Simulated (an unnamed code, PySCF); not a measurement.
Gas-phase reaction R1 + R2 → P1, each structure at its B3LYP-D3(BJ)/def2-TZVP stationary point, reached from a drawn start (curvature not checked).
R1, H2O (SMILES O) (charge 0, multiplicity 1):
```xyz
3

O      0.0000     0.0000     0.3896
H      0.0000     0.7650    -0.1949
H      0.0000    -0.7650    -0.1949
```
P1, GeH8O2Sn (SMILES O.[GeH3][O][SnH3]) (charge 0, multiplicity 1):
| atom | x (Å) | y (Å) | z (Å) |
|---|---|---|---|
| O | -0.3868 | -0.0095 | -0.0408 |
| Ge | -1.8008 | 0.1699 | 1.0326 |
| H | -1.4922 | -0.4708 | 2.4014 |
| H | -2.9572 | -0.5572 | 0.3287 |
| H | -2.1134 | 1.6692 | 1.2134 |
| Sn | 1.4844 | 0.6323 | 0.2530 |
| H | 1.3373 | 1.7374 | 1.5619 |
| H | 1.9406 | 1.4254 | -1.1826 |
| H | 2.4308 | -0.7172 | 0.6744 |
| O | 0.8181 | -1.5164 | -1.9675 |
| H | 0.0900 | -1.1729 | -1.4179 |
| H | 0.6491 | -1.1902 | -2.8566 |
R2, GeH6OSn (SMILES [GeH3][O][SnH3]) (charge 0, multiplicity 1):
| atom | x (Å) | y (Å) | z (Å) |
|---|---|---|---|
| O | 0.3024 | -0.7813 | 0.0000 |
| Ge | -1.4746 | -0.8292 | 0.0000 |
| H | -1.8637 | -2.3160 | 0.0000 |
| H | -2.0143 | -0.1183 | -1.2606 |
| H | -2.0143 | -0.1183 | 1.2606 |
| Sn | 1.5353 | 0.7611 | 0.0000 |
| H | 0.5861 | 2.1886 | 0.0000 |
| H | 2.4715 | 0.6066 | -1.4204 |
| H | 2.4715 | 0.6066 | 1.4204 |

P less R. No zero-point or thermal terms; no spin–orbit coupling. One arrangement of each flexible species, with no search for the lowest. No counterpoise correction.

Correlated levels freeze the cores. In cc and def2 sets filled d and f shells under p-block atoms count as core.

Programs: unnamed code; PySCF for the D3/D4 terms. No computed number here is a measurement. Elements past Kr take the def2 small-core potentials, without spin–orbit coupling.

Total energies in hartree:

```
structure  PBE/def2-TZVPPD  B3LYP-D3(BJ)/def2-TZVPPD  CCSD(T)/def2-TZVPPD
---------  ---------------  ------------------------  -------------------
R1              -76.383563                -76.470022           -76.340648
P1            -2446.145471              -2446.788604         -2444.009781
R2            -2369.752259              -2370.306906         -2367.657600
```

Q: Work out the reaction energy at each level in kcal/mol (1 hartree = 627.50947 kcal/mol), and say how far PBE/def2-TZVPPD lies from CCSD(T)/def2-TZVPPD.

A: 
- PBE/def2-TZVPPD: (-2446.145471) − (-76.383563) − (-2369.752259) = -0.009649 hartree = -6.05 kcal/mol
- B3LYP-D3(BJ)/def2-TZVPPD: (-2446.788604) − (-76.470022) − (-2370.306906) = -0.011676 hartree = -7.33 kcal/mol
- CCSD(T)/def2-TZVPPD: (-2444.009781) − (-76.340648) − (-2367.657600) = -0.011533 hartree = -7.24 kcal/mol
PBE/def2-TZVPPD less CCSD(T)/def2-TZVPPD: 1.19 kcal/mol. CCSD(T)/def2-TZVPPD is the level counted from, the highest shown, and no exact or measured value.
